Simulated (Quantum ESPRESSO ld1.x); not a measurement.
Values are calculated unless marked as measured or tabulated.
Np51+, 42 electrons, occupied as [Kr] 4d6.

Level of theory: Dirac Kohn-Sham, LDA (Slater exchange, Perdew-Zunger correlation), spin-unpolarised, spherical densities, point nucleus; open shells are shared between the two j in proportion to 2j + 1 (ld1.x of Quantum ESPRESSO 7.5).

Energy parts (hartree):
| part | energy |
|---|---|
| total | -26998.76 |
| kinetic | 33748.87 |
| electron-nucleus | -65898.36 |
| Hartree | 5516.86 |
| exchange-correlation | -366.13 |

Orbitals (lengths in bohr, moments of r in powers of bohr; r(90%) holds 90 % of the orbital's charge):
orbital	occ.	eigenvalue (hartree)	<1/r>	<r^2>	r(90%)
1s1/2	2	-4463.12	125.4	0.0002537	0.0249
2s1/2	2	-914.404	31.77	0.003729	0.0880
2p1/2	2	-885.470	31.65	0.002564	0.0762
2p3/2	4	-736.998	23.08	0.003726	0.0899
3s1/2	2	-300.350	11.66	0.02371	0.212
3p1/2	2	-287.501	11.54	0.02125	0.204
3p3/2	4	-252.408	9.282	0.02700	0.228
3d3/2	4	-232.589	9.164	0.02015	0.203
3d5/2	6	-225.469	8.715	0.02166	0.210
4s1/2	2	-135.902	5.447	0.09621	0.415
4p1/2	2	-130.175	5.358	0.09391	0.413
4p3/2	4	-118.856	4.577	0.1122	0.450
4d3/2	2.4	-110.117	4.455	0.1044	0.441
4d5/2	3.6	-107.830	4.298	0.1094	0.450
5s1/2	0	-76.8094	3.068	0.2850	0.701
5p1/2	0	-74.0539	3.016	0.2870	0.706
5p3/2	0	-69.2057	2.681	0.3286	0.754

The highest occupied level is 4d5/2 at -2934.2 eV. The density falls to 0.001 e/bohr^3 at r = 0.86 bohr.

Cost: the run behind this took 1.1 s (wall time) on one thread (processor not recorded).
